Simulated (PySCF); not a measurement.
COS, triplet, at a GFN2-xTB geometry (a higher spin typed on purpose: for a closed-shell molecule this is an excited state); PySCF with PBE0/def2-SVPD, IEF-PCM(water).

Starting point, a job that works:

PySCF was given this input:
```python
from pyscf import gto, scf, dft, solvent

mol = gto.M(
    atom='''
O    -1.610382   -0.082317   -0.031523
C    -0.590761    0.491657    0.110805
S     1.026726   -0.143213   -0.025790
''',
    basis='def2-svpd',
    charge=0,
    spin=2,
    verbose=4,
)

mf = dft.UKS(mol)
mf.xc = 'pbe0'
mf = mf.PCM()
mf.with_solvent.method = 'IEF-PCM'
mf.with_solvent.eps = 78.3553
mf.kernel()
```

It converges to -510.96183 Eh.

Edit:
```diff
 mf.with_solvent.method = 'IEF-PCM'
-mf.with_solvent.eps = 78.3553
+mf.with_solvent.eps = 'water'
 mf.kernel()
```

Q: What does the program do after this edit?

A: Eps was given the solvent's name. The program stops before any SCF cycle: `TypeError: unsupported operand type(s) for -: 'str' and 'float'`.

Edit:
```diff
 mf = mf.PCM()
-mf.with_solvent.method = 'IEF-PCM'
+mf.with_solvent.method = 'IEFPCM-SMD'
 mf.with_solvent.eps = 78.3553
```

Q: Predict the outcome of the edited job.

A: The model's name is misspelt. The program stops before any SCF cycle: `RuntimeError: Unknown implicit solvent model: IEFPCM-SMD`.

Edit:
```diff
 mf.xc = 'pbe0'
-mf = mf.PCM()
-mf.with_solvent.method = 'IEF-PCM'
-mf.with_solvent.eps = 78.3553
+mf.PCM()
 mf.kernel()
```

Q: What happens when this is run?

A: mf.PCM() returns a new object, which wasn't kept. The run ends without an error, but with the wrong result: -510.95949 Eh against -510.96183 Eh for the correct input (1.47 kcal/mol).
